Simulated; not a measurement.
Po V, 80 electrons, occupied as [Xe] 4f14 5d10 6s1.75 7s0.25 (fractional occupations, a model configuration).

All-electron calculation, scalar-relativistic Kohn-Sham, LDA (Slater exchange, Perdew-Wang correlation), spin-polarised, spherical densities, finite nucleus; open shells are filled with parallel spins first (spin-orbit coupling, left out, can overturn this in heavy ions); Fermi nuclear charge, rms radius 5.5628 fm. Program: a radial shooting solver on a logarithmic mesh with Libxc functionals.

Energy parts (hartree):
part                       energy
total                 -22170.2561
kinetic                25210.3803
electron-nucleus      -55350.8709
Hartree                 8359.9912
exchange-correlation    -389.7568

Orbitals (lengths in bohr, moments of r in powers of bohr; r(90%) holds 90 % of the orbital's charge):
[
 {"orbital": "1s up", "occ.": "1", "eigenvalue (hartree)": "-3424.364", "<r^4>": "3.143e-07", "r(90%)": "0.0286"},
 {"orbital": "1s down", "occ.": "1", "eigenvalue (hartree)": "-3424.363", "<r^4>": "3.143e-07", "r(90%)": "0.0286"},
 {"orbital": "2s up", "occ.": "1", "eigenvalue (hartree)": "-619.4415", "<r^4>": "0.00004488", "r(90%)": "0.102"},
 {"orbital": "2s down", "occ.": "1", "eigenvalue (hartree)": "-619.4413", "<r^4>": "0.00004488", "r(90%)": "0.102"},
 {"orbital": "2p up", "occ.": "3", "eigenvalue (hartree)": "-529.0806", "<r^4>": "0.00003779", "r(90%)": "0.0975"},
 {"orbital": "2p down", "occ.": "3", "eigenvalue (hartree)": "-529.0803", "<r^4>": "0.00003779", "r(90%)": "0.0975"},
 {"orbital": "3s up", "occ.": "1", "eigenvalue (hartree)": "-151.5202", "<r^4>": "0.001604", "r(90%)": "0.248"},
 {"orbital": "3s down", "occ.": "1", "eigenvalue (hartree)": "-151.5198", "<r^4>": "0.001604", "r(90%)": "0.248"},
 {"orbital": "3p up", "occ.": "3", "eigenvalue (hartree)": "-125.7822", "<r^4>": "0.001807", "r(90%)": "0.256"},
 {"orbital": "3p down", "occ.": "3", "eigenvalue (hartree)": "-125.7819", "<r^4>": "0.001807", "r(90%)": "0.256"},
 {"orbital": "3d up", "occ.": "5", "eigenvalue (hartree)": "-100.2217", "<r^4>": "0.001387", "r(90%)": "0.240"},
 {"orbital": "3d down", "occ.": "5", "eigenvalue (hartree)": "-100.2214", "<r^4>": "0.001387", "r(90%)": "0.240"},
 {"orbital": "4s up", "occ.": "1", "eigenvalue (hartree)": "-36.40959", "<r^4>": "0.03445", "r(90%)": "0.530"},
 {"orbital": "4s down", "occ.": "1", "eigenvalue (hartree)": "-36.40911", "<r^4>": "0.03445", "r(90%)": "0.530"},
 {"orbital": "4p up", "occ.": "3", "eigenvalue (hartree)": "-27.97134", "<r^4>": "0.04649", "r(90%)": "0.573"},
 {"orbital": "4p down", "occ.": "3", "eigenvalue (hartree)": "-27.97082", "<r^4>": "0.04648", "r(90%)": "0.573"},
 {"orbital": "4d up", "occ.": "5", "eigenvalue (hartree)": "-18.42754", "<r^4>": "0.06142", "r(90%)": "0.616"},
 {"orbital": "4d down", "occ.": "5", "eigenvalue (hartree)": "-18.42696", "<r^4>": "0.06141", "r(90%)": "0.616"},
 {"orbital": "4f up", "occ.": "7", "eigenvalue (hartree)": "-7.94295", "<r^4>": "0.09126", "r(90%)": "0.677"},
 {"orbital": "4f down", "occ.": "7", "eigenvalue (hartree)": "-7.94233", "<r^4>": "0.09124", "r(90%)": "0.677"},
 {"orbital": "5s up", "occ.": "1", "eigenvalue (hartree)": "-7.87670", "<r^4>": "0.7632", "r(90%)": "1.15"},
 {"orbital": "5s down", "occ.": "1", "eigenvalue (hartree)": "-7.87548", "<r^4>": "0.7627", "r(90%)": "1.15"},
 {"orbital": "5p up", "occ.": "3", "eigenvalue (hartree)": "-5.45926", "<r^4>": "1.323", "r(90%)": "1.32"},
 {"orbital": "5p down", "occ.": "3", "eigenvalue (hartree)": "-5.45753", "<r^4>": "1.320", "r(90%)": "1.32"},
 {"orbital": "5d up", "occ.": "5", "eigenvalue (hartree)": "-2.76156", "<r^4>": "3.713", "r(90%)": "1.72"},
 {"orbital": "5d down", "occ.": "5", "eigenvalue (hartree)": "-2.75777", "<r^4>": "3.691", "r(90%)": "1.71"},
 {"orbital": "6s up", "occ.": "1", "eigenvalue (hartree)": "-2.04113", "<r^4>": "21.64", "r(90%)": "2.66"},
 {"orbital": "6s down", "occ.": "0.75", "eigenvalue (hartree)": "-2.03096", "<r^4>": "21.51", "r(90%)": "2.65"},
 {"orbital": "6p up", "occ.": "0", "eigenvalue (hartree)": "-1.50026", "<r^4>": "45.26", "r(90%)": "3.20"},
 {"orbital": "6p down", "occ.": "0", "eigenvalue (hartree)": "-1.48842", "<r^4>": "44.82", "r(90%)": "3.19"},
 {"orbital": "6d up", "occ.": "0", "eigenvalue (hartree)": "-0.92388", "<r^4>": "162.9", "r(90%)": "4.42"},
 {"orbital": "6d down", "occ.": "0", "eigenvalue (hartree)": "-0.90913", "<r^4>": "162.5", "r(90%)": "4.42"},
 {"orbital": "7s up", "occ.": "0.25", "eigenvalue (hartree)": "-0.89663", "<r^4>": "334.3", "r(90%)": "5.24"},
 {"orbital": "7s down", "occ.": "0", "eigenvalue (hartree)": "-0.88067", "<r^4>": "339.9", "r(90%)": "5.26"}
]

The highest occupied level is 7s up at -24.399 eV. The configuration is held as typed, so some empty levels lie below it. Spin moment in Bohr magnetons: 0.5. Summed over all electrons, <r^2> = 40.20 bohr^2, which gives a Langevin (diamagnetic) susceptibility term of -31.8 x 10^-6 cm^3/mol. The electron density at the nucleus is 3.473e+06 e/bohr^3 (large components only). The spin density at the nucleus is 155.9 e/bohr^3 (1s 0.5, 2s 0.1, 3s 0.0, 4s -0.1, 5s -0.3, 6s 121.6, 7s 34.0). The density falls to 0.001 e/bohr^3 at r = 3.53 bohr.

Timing: the calculation behind this took 0.28 s (wall time) on one thread (processor not recorded).
